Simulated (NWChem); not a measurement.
# C₄H₄O₂; SMILES O=C[C@@H]1C=CO1

```xyz
10

O     -0.0620     2.3550     0.0327
C     -0.2684     1.2312    -0.3308
C     -0.0703     0.0153     0.5409
C      1.0953    -0.8298     0.0827
C      0.1657    -1.7206    -0.3004
O     -0.9552    -1.0510     0.1110
H     -0.5876     0.9747    -1.3738
H     -0.1822     0.2432     1.6115
H      2.1746    -0.7179     0.0512
H      0.0938    -2.6979    -0.7833
```
Atoms are numbered in this order, from 1.

All runs: NWChem. The geometry was optimised at PBE0/def2-SVP. Level: PBE0/def2-SVP with SMD (1 M gas to 1 M solution), gas-phase geometry.

For solvent water:

```yaml
solvation free energy (kcal/mol): -4.1
cavity-dispersion-structure term (kcal/mol): 4.2
dipole in solution (D): 3.35
```

Task: How do the values read with solvent toluene instead?

Result: solvation free energy (kcal/mol): -5.1
cavity-dispersion-structure term (kcal/mol): -2.3
dipole in solution (D): 2.82
